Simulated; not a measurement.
Saddle point of CH5NOSi, singlet (CH₅NOSi ([NH2][C]([O])[SiH3]) → CH₅NOSi ([NH2][C]([OH])[SiH2]); bonds formed: H1–O5; bonds broken: H1–Si2), PBE0-D4/def2-TZVP structure:

```
9
angstrom
H -1.2914 -0.8687 -1.0309
Si 0.4091 -0.3613 -1.4726
C -0.3749 -0.0437 0.2887
N -0.0251 0.5002 1.4375
O -1.5390 -0.5452 0.1582
H 1.7016 -1.0881 -1.2078
H 0.8973 0.9832 -1.9416
H 0.8892 0.8976 1.5518
H -0.6667 0.5260 2.2167
```

Energies are electronic, without zero-point energy. Barriers and step energies count from the start structure reached by relaxing down the imaginary mode; all methods use the PBE0-D4 structures, on which another method's saddle can fall below an end. Basis: def2-TZVPP, with def2-QZVPP for the basis limit; cores frozen in the correlated methods. B3LYP uses VWN-RPA correlation. Extrapolation: Hartree–Fock as exp(−7.88 √X), correlation as X^−2.97.

```csv
method,barrier (eV),step energy (eV)
SPW92,?,1.095
PBE-D4,1.952,1.278
BLYP-D4,2.124,1.387
r2SCAN-D4,2.149,1.356
B97M-V,2.184,1.275
PBE0-D4,2.124,1.327
B3LYP-D4,2.250,1.421
r2SCAN0-D4,2.251,1.376
BHLYP-D4,2.463,1.491
CAM-B3LYP-D4,2.302,1.492
wB97X-V,2.322,1.541
wB97M-V,?,1.395
B2PLYP,2.309,1.512
PBE-QIDH,2.283,1.463
RPA on PBE,2.234,1.441
HF,2.864,1.656
MP2,?,1.610
CCSD,2.393,1.486
CCSD(T),2.289,1.461
```

(1) Fill in the withheld barriers. (Judge from chemistry; the value comes from the calculation.)

The T1 diagnostic stays at or below 0.020.

## Answers

(1) Computed: MP2 2.332; wB97M-V 2.231; SPW92 1.719 eV. Each is the energy of the saddle less that of the start structure, by the same method.

For comparison, the barrier by CCSD(T) at an estimated basis limit (MP2 extrapolated from triple and quadruple zeta, plus CCSD(T) − MP2 in triple zeta) is 2.304 eV.

Labels in which every atom is bracketed show which atoms are joined, not bond orders.

For scale, one of the runs: CCSD(T)/def2-TZVPP, 205 basis functions, launched by `dft run in.yaml --threads 4 --pin off --events-out ev --progress --plain --max-ram 9574MiB`. Time: 46 s of wall clock on 4 CPU threads of an Arm Neoverse V2; the host was shared. Peak host memory: 2.7 GiB.
